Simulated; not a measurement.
Abridged output of a molecular run:

```
Functional definition: HF
966 factors; integrals over basis functions are off by at most 1.1e-3 eV
mean field evaluation 1: about -21818.3270 eV, gradient 2.1e1 eV
mean field evaluation 2: about -21818.3375 eV, gradient 2.1e1 eV
mean field evaluation 4: about -21820.1320 eV, gradient 3.4e0 eV
mean field evaluation 8: about -21820.1825 eV, gradient 2.0e-1 eV
mean field evaluation 16: about -21820.1653 eV, gradient 9.6e-1 eV
mean field evaluation 32: about -21812.0031 eV, gradient 1.9e-1 eV
mean field evaluation 64: about -21811.9969 eV, gradient 1.7e-1 eV
mean field -21820.18351229 eV, -801.8769538250 hartree, gradient 2.7e-6 eV, S^2 0.000000; 1 other end points of the search recorded, 0 dependent functions left out
13 core orbitals not correlated: weight in the atoms' cores, before any rotation towards them, 1.000 or more for the frozen orbitals, at most 0.000 for the correlated occupied ones
reference -21820.18351229 eV, -801.8769538250 hartree; 13, 13 occupied and 72, 72 virtual orbitals, 966 factors
second order -16.88069365 eV of doubles, -0.00000000 eV of singles
cycle   1  -17.10293799 eV  change   -2.2e-1 eV  update   1.3e-1
cycle   2  -17.72129807 eV  change   -6.2e-1 eV  update   4.2e-2
cycle   3  -17.88630419 eV  change   -1.7e-1 eV  update   2.1e-2
cycle   4  -17.87813970 eV  change    8.2e-3 eV  update   6.4e-3
cycle   5  -17.87871929 eV  change   -5.8e-4 eV  update   3.5e-3
cycle   6  -17.87884698 eV  change   -1.3e-4 eV  update   1.5e-3
cycle   7  -17.87823673 eV  change    6.1e-4 eV  update   7.9e-4
cycle   8  -17.87850838 eV  change   -2.7e-4 eV  update   4.0e-4
cycle   9  -17.87864560 eV  change   -1.4e-4 eV  update   2.1e-4
cycle  10  -17.87850542 eV  change    1.4e-4 eV  update   1.1e-4
cycle  11  -17.87858502 eV  change   -8.0e-5 eV  update   5.2e-5
cycle  12  -17.87859179 eV  change   -6.8e-6 eV  update   1.9e-5
perturbative correction -0.85996400 eV, -0.0316030939 hartree
Total energy: -21838.92206808 eV, -802.5655830488 hartree
```

Its atoms:

Z-matrix (Å, degrees):
```
Si
C 1 1.835
H 1 1.482 2 109.0
H 1 1.486 2 112.3 3 121.0
H 1 1.484 2 106.1 3 -118.7
C 2 1.313 1 144.5 3 179.9
S 2 1.881 1 129.7 3 -63.4
C 6 1.332 2 136.4 1 123.6
H 8 1.081 6 127.5 2 121.4
```

Task: Which basis set was used?
A. def2-SVP
B. def2-TZVPPD
C. cc-pV(T+d)Z
D. def2-TZVPP

Result: A. It gives 98 functions.

Task: Write the keys of the input that set method, charge and spin (a neutral closed shell needs none for the last two).

Result: 
```yaml
correlation: {method: ccsd_t}
```

Wall times of runs on this molecule (9 atoms): CCSD(T)/def2-SVP single point, 7 s; CCSD(T)/def2-TZVPP single point, 3.2 min. They ran on 2 threads of Arm Neoverse V1. The hosts were shared, so the times are rough. The program was a development build.
